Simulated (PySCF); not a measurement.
C6H6O, SMILES C#CCC1=COC1. Atoms are numbered in the order given.

```xyz
13

C      2.3585    -0.9568    -1.6085
C      1.6284    -1.0177    -0.6443
C      0.7153    -1.0816     0.5032
C     -0.3307    -0.0170     0.4787
C     -0.7783     0.9735     1.2708
O     -1.7646     1.4786     0.4442
C     -1.3683     0.4457    -0.5216
H      3.0124    -0.9032    -2.4580
H      1.2925    -0.9975     1.4399
H      0.2487    -2.0854     0.5238
H     -0.5830     1.4101     2.2530
H     -2.2098    -0.2334    -0.7319
H     -0.9937     0.9035    -1.4501
```
Charge 0, spin multiplicity 1.

Geometry optimised at B3LYP-D3(BJ)/def2-SVP. The structure was generated by enumeration, and PubChem lists no compound with its InChIKey, so it may never have been made. Other conformers were not sampled.

These are PBE/def2-TZVP (PySCF) values and carry that method's errors.

| Quantity | Value |
|---|---|
| total energy | -307.05998 hartree |
| highest occupied level | -5.28 eV |
| lowest empty level | -0.69 eV |
| orbital gap | 4.58 eV |
| dipole moment | 1.01 D |
| quadrupole, principal values (traceless, Buckingham form, about the centre of nuclear charge) | -8.23, 0.49, 7.74 D·Å |
| mean static polarisability | 71.0 bohr³ (10.52 Å³) |
| polarisability, principal values | 54.7, 64.5, 93.6 bohr³ |
